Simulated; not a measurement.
Reactions of C₃H₈S₂, SMILES `CCSCS`.

Calculated with an electronic-structure code (gas phase, PBE0-D4/def2-TZVP geometries, no zero-point term in ΔE). CCSD(T)/CBS is the MP2 limit (def2-TZVPP, def2-QZVPP) plus CCSD(T) − MP2 in def2-TZVPP, frozen cores. This one scheme is used for every species, atoms too. Functionals use def2-TZVPP. Open shells (•) are unrestricted, without spin–orbit coupling. Spin–orbit coupling would lower the free atoms: a little for C, S. For Ge outer-core shells are correlated without core-valence functions, so the limit isn't a true one: a few kJ/mol of doubt a bond, and 10 to 20 or more in all where bonds break to atoms. Scalar relativity is left out up to krypton. One conformer a species, not always the lowest.

```csv
reaction,B2PLYP (kcal/mol),HF/CBS(def2) (kcal/mol),ωB97X-V (kcal/mol)
`CCSCS` → 3 C• + 8 H• + 2 S•,1104.7,819.5,1123.8
`CCSCS` → `CSC(C)S`,-1.1,0.2,-1.4
`CCSCS` → `[CH2]` (triplet) + `CSCS`,100.3,67.9,105.2
`CCSCS` → `[CH2]` (triplet) + `CCSS`,93.0,60.7,98.3
`CCSCS` + NH₃ → `CCSCN` + H₂S,3.1,1.6,2.4
`CCSCS` + H₂ → `CCSC` + H₂S,-19.1,-24.0,-18.4
`CCSCS` + `C[CH2][Al]([OH])[SH]` → `C[CH2][Al]([SH])[O]C` + `CSCS`,11.7,10.1,11.5
`CCSCS` + H–F → `FCSCS` + CH₄,4.4,3.7,4.2
`CCSCS` + `[Cl][GeH3]` → `S[CH2][GeH2][Cl]` + `CCS`,-9.5,-8.9,-9.2
`CCSCS` → `CCSSC`,-9.3,-7.7,-8.7
```

Task: Give the CCSD(T)/CBS values in the same order. (Estimate.)

Result: Computed: 1119.8, -1.7, 103.1, 96.1, 3.9, -17.6, 13.4, 8.2, -10.1, -8.6 kcal/mol.

Largest T1 diagnostic: 0.012, for `FCSCS`.

Wall times of runs on species here (2 to 15 atoms): PBE0-D4/def2-TZVPP single point (19 runs), 0.05 to 7 s each on 2 to 4 threads, plus one NVIDIA H100 GPU for 2 of the runs; PBE0-D4/def2-TZVP vibrational analysis (15 runs), 0.15 s to 3.7 min each on 2 to 4 threads, plus one NVIDIA H100 GPU for one of the runs. They ran on various AMD EPYC, Arm Neoverse and Intel Xeon processors (where recorded). Some hosts and some GPUs were shared, and the program was a development build.
